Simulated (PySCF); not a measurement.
## Spin-rotation constants: `InChI=1S/C4H7.CH3O.CH3.Al/c1-2-4-3-1;1-2;;/h1H,2-4H2;1H3;1H3;/q;-1;;+1`

Geometry:
```tsv
atom	x (Å)	y (Å)	z (Å)
C1	2.751	-1.931	-0.292
O2	1.910	-0.833	-0.107
Al3	0.901	0.459	0.103
C4	1.365	1.889	1.419
C5	-0.805	0.479	-0.986
C6	-1.542	-0.880	-0.929
C7	-2.368	-0.328	0.235
C8	-1.975	1.090	-0.185
H9	3.237	-2.194	0.651
H10	2.177	-2.791	-0.646
H11	3.521	-1.693	-1.031
H12	0.726	2.770	1.346
H13	1.310	1.537	2.453
H14	2.395	2.219	1.264
H15	-0.714	0.881	-2.003
H16	-0.943	-1.769	-0.723
H17	-2.153	-1.064	-1.814
H18	-1.922	-0.592	1.196
H19	-3.430	-0.569	0.252
H20	-2.726	1.554	-0.825
H21	-1.726	1.781	0.622
```

Level of theory: PySCF, GIAO PBE/pcSseg-1 magnetisability, rotational g tensor and spin-rotation constants, non-relativistic, gas phase. Geometry: GFN2-xTB.

Q: Give the nuclear spin-rotation constants along the inertial axes (H = +C I·J) beside the isotropic shieldings.

A: Rotational constants 2.2441, 1.0991, 0.8173 GHz. A star marks the isotopologue with that one atom substituted, in its own axes.
```
atom  isotope  Caa (kHz)  Cbb (kHz)  Ccc (kHz)  mean (kHz)  σ (ppm)
 Al3     27Al      1.571      0.672      0.544       0.929    375.2
  H9       1H     -0.113     -0.099      0.006      -0.069     27.0
 H10       1H     -0.176      0.038     -0.073      -0.070     27.0
 H11       1H     -0.115     -0.111      0.013      -0.071     27.1
 H12       1H     -0.118     -0.066     -0.088      -0.091     31.8
 H13       1H     -0.267     -0.114     -0.003      -0.128     32.0
 H14       1H     -0.079     -0.102     -0.082      -0.087     32.1
 H15       1H     -0.243     -0.126      0.033      -0.112     29.9
 H16       1H     -0.057     -0.070     -0.069      -0.065     29.5
 H17       1H     -0.133     -0.048     -0.055      -0.079     29.2
 H18       1H     -0.154     -0.125      0.000      -0.093     29.7
 H19       1H      0.041     -0.099     -0.085      -0.048     29.5
 H20       1H      0.001     -0.122     -0.049      -0.057     29.2
 H21       1H     -0.227      0.021     -0.077      -0.094     29.6
  C1     13C*      0.412      0.219      0.197       0.276    123.3
  O2     17O*     -0.311     -0.153     -0.037      -0.167    266.1
  C4     13C*      0.233      0.119      0.075       0.142    195.6
  C5     13C*      0.394      0.160      0.134       0.230    156.5
  C6     13C*      0.353      0.203      0.126       0.227    153.4
  C7     13C*      0.368      0.161      0.147       0.225    154.5
```
For the geometry as given, no vibrational averaging.

Q: How do the rotational constants and the g tensor change when H9, H10, H11, H12, H13, H14, H15, H16, H17, H18, H19, H20, H21 are replaced by deuterium?

A: Constants 1.7715, 0.9270, 0.6851 GHz; g -0.0148, -0.0035, -0.0057, against -0.0188, -0.0041, -0.0068 before.

Time and hardware: the PySCF run behind this (21 atoms in its input) needed 68 s of wall time on one thread of Arm Neoverse V1, with a peak memory of 0.71 GiB. The host was shared with other jobs.
